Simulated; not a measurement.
The numbers below are computed, except where a source is named.
Pu88+, configuration [He] 2s2 2p2. Level of theory: Dirac Kohn-Sham, PBE, spin-unpolarised, spherical densities, finite nucleus; open shells fill j = l - 1/2 first; Fermi nuclear charge, rms radius 5.8948 fm (a radial shooting solver on a logarithmic mesh with Libxc functionals).

Radial electron density D(r) = 4 pi r^2 rho(r):

```
   r/bohr * D(r) (the largest magnitude, 138, reaches the edge; | marks zero)
0.0006419 |    *
0.0007777 |      *
0.0009349 |        *
 0.001124 |          *
 0.001351 |             *
 0.001637 |                 *
 0.001967 |                     *
 0.002365 |                          *
 0.002842 |                               *
 0.003444 |                                     *
  0.00414 |                                           *
 0.004976 |                                                *
 0.006029 |                                                    *
 0.007247 |                                                      *
 0.008711 |                                                      *
  0.01047 |                                                   *
  0.01269 |                                              *
  0.01525 |                                        *
  0.01833 |                                  *
  0.02204 |                              *
   0.0267 |                            *
  0.03209 |                             *
  0.03858 |                              *
  0.04637 |                            *
  0.05618 |                      *
  0.06753 |               *
  0.08118 |       *
  0.09836 |  *
   0.1182 |*
   0.1421 *
   0.1708 *
```

D(r) has 2 maxima, at r = 0.00785, 0.0380 bohr, and minima at 0.0267 bohr, inside which lie 2.56 electrons.

Timing: the run behind this needed 0.03 s of wall time on one thread (processor not recorded).
